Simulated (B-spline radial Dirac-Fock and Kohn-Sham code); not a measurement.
## Ionisation of each subshell: Np⁶⁰⁺

System: Np⁶⁰⁺, configuration [Ar] 3d10 4s2 4p3; nuclear rms radius 5.7436 fm (A = 237).

Method: multi-electron Dirac-Fock with separately optimised hole states, Breit and Lamb-shift corrections added in first order. Computed with an atomic code on a B-spline grid. Electron correlation is not included. Energies are counted from the vacuum level. Not every subshell is listed.

All terms are in eV, carry their sign (relaxation lowers the binding energy) and add up to the binding energy; ⟨r⟩ is the mean radius of the orbital in the initial state.

```csv
subshell,−ε (Koopmans),relaxation,Gaunt,retardation,QED,binding energy,⟨r⟩ (bohr)
1s,123152.4,-62.87,-552.89,53.38,-266.25,122323.8,0.013
2s,26170.0,-23.55,-69.21,5.52,-44.54,26038.2,0.055
2p3/2,21297.6,-23.28,-72.84,17.22,-5.94,21212.7,0.055
3s,9198.0,-4.73,-15.67,1.41,-10.90,9168.1,0.142
3p3/2,7851.8,-4.35,-15.88,3.90,-1.72,7833.7,0.151
3d3/2,7305.9,-6.08,-11.86,1.23,0.68,7289.8,0.130
3d5/2,7106.2,-5.49,-8.68,1.35,0.19,7093.5,0.135
4s,4443.7,-0.54,-5.47,0.61,-3.67,4434.6,0.284
4p,4065.1,-0.53,-6.42,1.27,-0.54,4058.9,0.303
```

For the deepest level, K (1s), the Breit terms make up -0.408 % of the binding energy, QED -0.218 % and orbital relaxation -0.051 %.

Spin-orbit splittings: 3d 196.3 eV.

Going to the tabulated ground configuration of the next ion removes an electron from N2,3 (4p), computed at 4058.9 eV. NIST lists 3947 ± 10 eV as the ionisation energy of this species (theoretical), -111.86 eV from the computed value. Where a p, d or f shell is open in either ion the computed value averages over both j values and all terms, while the table refers to the lowest levels; that difference holds spin-orbit splitting (largest in heavy or highly charged ions), term energies where several electrons share open shells, and correlation, and it can reach 10 % or more.
